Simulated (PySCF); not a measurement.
Relaxation of septet [BkH2]+

Method: UPBE0 in PySCF with Bk Stuttgart RSC 1997 with ECP60, H def2-TZVP; scalar-relativistic core potentials, no spin–orbit coupling; density-fitted integrals. A (50,194) grid was used.

A hand-made linear start, of D∞h symmetry, held to at least that symmetry:

```xyz
3
charge 1 multiplicity 7, angstrom
Bk    0.0000    0.0000    0.0000
H     0.0000    0.0000    1.9600
H     0.0000    0.0000   -1.9600
```

At each step, columns x, y, z (Å) and Fx, Fy, Fz (eV/Å):

```
step 0  E − E(last) = 3.01 kJ/mol
Bk   0.000   0.000   0.000   0.000   0.000   0.000
H    0.000   0.000   1.960   0.000   0.000   0.532
H    0.000   0.000  -1.960   0.000   0.000  -0.532
step 1  E − E(last) = 0.70 kJ/mol
Bk   0.000   0.000   0.000   0.000   0.000   0.000
H    0.000   0.000   1.991   0.000   0.000   0.248
H    0.000   0.000  -1.991   0.000   0.000  -0.248
step 2  E − E(last) = 0.01 kJ/mol
Bk   0.000   0.000   0.000   0.000   0.000   0.000
H    0.000   0.000   2.018   0.000   0.000   0.023
H    0.000   0.000  -2.018   0.000   0.000  -0.023
step 3  E − E(last) = 0.00 kJ/mol
Bk   0.000   0.000   0.000   0.000   0.000   0.000
H    0.000   0.000   2.020   0.000   0.000   0.001
H    0.000   0.000  -2.020   0.000   0.000  -0.001
```

It ends at D∞h with Bk–H 2.020 Å (×2); H–Bk–H 180.0°. A frequency run shows 2 imaginary modes, down to 523i cm⁻¹, so it is a higher-order saddle point. Other isomers or separated fragments may lie lower.

Open d and f shells are described by one determinant, and the ground state may have another occupation or spin. The pruned grid is coarse for the open f shell: energies are uncertain by about 2 kJ/mol and soft modes are noisy. No spin–orbit coupling is included, which matters more the heavier the element.

Cost: of two timed runs behind this (inputs of 3 atoms), the shorter took 9.4 s of wall time and the longer 28 s, on 4 threads (processor not recorded).
